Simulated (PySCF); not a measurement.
## SMILES COBBr, CH₄BBrO: coupling constants with relativity

Cartesian coordinates in Å; atom numbers follow the order of the lines, from 1:
```xyz
8

C    -1.066    0.367    0.267
O    -0.116   -0.672    0.249
B     1.194   -0.587    0.043
Br    2.094    1.095   -0.282
H    -0.600    1.351    0.108
H    -1.580    0.357    1.239
H    -1.807    0.181   -0.524
H     1.859   -1.589    0.061
```

Level of theory for the indirect couplings: PBE0/pcJ-1 (dyall-v2z on Br), no solvent, finite nuclei, structure from PBE0-D3(BJ)/def2-SVP (PySCF integrals, density fitting).

Non-relativistic values:
```json
{"coupling": "1J(79Br,11B)", "atoms": "Br4 – B3", "J (Hz)": "-147.0"}
{"coupling": "2J(79Br,17O)", "atoms": "Br4 – O2", "J (Hz)": "25.8"}
{"coupling": "2J(79Br,1H)", "atoms": "Br4 – H8", "J (Hz)": "59.3"}
{"coupling": "3J(79Br,13C)", "atoms": "Br4 – C1", "J (Hz)": "7.8"}
{"coupling": "4J(79Br,1H)", "atoms": "Br4 – H5/H6/H7", "J (Hz)": "-1.5"}
```

Q: What do two-component X2C with spin–orbit coupling give?

A: 
```csv
coupling,atoms,with spin–orbit (Hz)
"1J(79Br,11B)",Br4 – B3,-167.7
"2J(79Br,17O)",Br4 – O2,26.9
"2J(79Br,1H)",Br4 – H8,63.0
"3J(79Br,13C)",Br4 – C1,7.7
"4J(79Br,1H)",Br4 – H5/H6/H7,-1.6
```

The largest listed coupling, 1J(79Br,11B), ends at 1.14 times its non-relativistic value. Equivalent partners are averaged, as under fast rotation. Couplings to strongly quadrupolar nuclei (79Br) are seldom resolved in solution.

Run times: of two timed runs behind this (inputs of 8 atoms), the shorter needed 32 s of wall time and the longer 45 s, on one thread of Arm Neoverse V2. The hosts were shared with other jobs.
